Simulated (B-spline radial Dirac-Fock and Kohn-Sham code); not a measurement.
# Form factor and incoherent scattering function of Md¹²⁺

System: the Md¹²⁺ ion in the configuration [Xe] 4f14 5d10 5f7 6s2 6p2.

Model: configuration-average Dirac-Fock orbitals. Program: a radial B-spline solver. f₀ is the Fourier transform of the spherical electron density, S the Waller-Hartree incoherent function, and s = sin θ/λ.

```
s (Å⁻¹)      f₀       S
      0  89.000   0.000
   0.05  88.542   0.438
    0.1  87.204   1.676
   0.15  85.083   3.519
    0.2  82.326   5.719
   0.25  79.106   8.048
    0.3  75.602  10.350
   0.35  71.976  12.544
    0.4  68.364  14.613
   0.45  64.868  16.575
    0.5  61.554  18.455
    0.6  55.602  22.056
    0.7  50.568  25.497
    0.8  46.339  28.762
    0.9  42.755  31.833
      1  39.670  34.721
    1.1  36.963  37.436
    1.2  34.540  39.972
    1.4  30.297  44.433
    1.6  26.627  48.087
    1.8  23.441  51.137
      2  20.748  53.811
    2.5  16.113  59.611
      3  13.602  64.522
    3.5  11.923  68.492
      4  10.414  71.545
      5   7.737  75.781
      6   5.994  78.672
```

f₀ starts at the number of electrons, 89, and has fallen to half at s ≈ 0.85 Å⁻¹. The sum of ⟨r²⟩ over the electrons is 25.00 bohr².

Values without a named source are computed, but for edge energies of neutral atoms, which are taken from tables.
